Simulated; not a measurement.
All-electron atom: He+ in 2p1 (not the ground configuration). Calculated with a radial shooting solver on a logarithmic mesh with Libxc functionals: scalar-relativistic Kohn-Sham, PBE, spin-polarised, spherical densities, point nucleus; open shells are filled with parallel spins first.

X-ray form factor f0, the Fourier transform of the density (f0(0) = 1):

sin(theta)/lambda (1/angstrom),f0 (electrons)
0.05,0.872
0.1,0.585
0.15,0.309
0.2,0.129
0.25,0.036
0.3,-0.002
0.4,-0.015
0.5,-0.009
0.6,-0.005
0.8,-0.001
1,0.000
1.25,0.000
1.5,0.000
2,0.000

Timing: the run behind this took 0.06 s on one thread (processor not recorded).
